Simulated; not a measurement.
Results of a calculation; reference values are marked as such.
Charge is removed step by step from the 3d (averaged over the sub-levels emptied) level of Po2+, starting from [Hg] 6p2. Level of theory: Dirac Kohn-Sham, PBE, spin-unpolarised, spherical densities, finite nucleus; open shells are shared between the two j in proportion to 2j + 1; Fermi nuclear charge, rms radius 5.5628 fm (a radial shooting solver on a logarithmic mesh with Libxc functionals).

removed (e) = 0: E - E(0) (eV) 0.000; eigenvalue (eV) -2694.8; E minus straight line (eV) 0.000
removed (e) = 0.125: E - E(0) (eV) 337.51; eigenvalue (eV) -2705.4; E minus straight line (eV) -4.692
removed (e) = 0.25: E - E(0) (eV) 676.35; eigenvalue (eV) -2716.1; E minus straight line (eV) -8.054
removed (e) = 0.375: E - E(0) (eV) 1016.5; eigenvalue (eV) -2726.8; E minus straight line (eV) -10.081
removed (e) = 0.5: E - E(0) (eV) 1358.0; eigenvalue (eV) -2737.5; E minus straight line (eV) -10.768
removed (e) = 0.625: E - E(0) (eV) 1700.9; eigenvalue (eV) -2748.3; E minus straight line (eV) -10.108
removed (e) = 0.75: E - E(0) (eV) 2045.1; eigenvalue (eV) -2759.1; E minus straight line (eV) -8.097
removed (e) = 0.875: E - E(0) (eV) 2390.7; eigenvalue (eV) -2770.0; E minus straight line (eV) -4.729
removed (e) = 1: E - E(0) (eV) 2737.6; eigenvalue (eV) -2780.9; E minus straight line (eV) 0.000

Removing the whole electron costs 2737.6 eV by Delta-SCF, against 2694.8 eV from minus the eigenvalue at the starting occupation. Slater's transition state (half an electron removed) gives 2737.5 eV. Integrating minus the eigenvalue over the occupation (Janak's theorem) gives 2737.6 eV. The mean slope of the eigenvalue, de/dn, is 86.1 eV per electron.

Timing: 9 timed runs behind this took 0.22 to 0.23 s of wall time each (median 0.23 s), on one thread (processor not recorded).
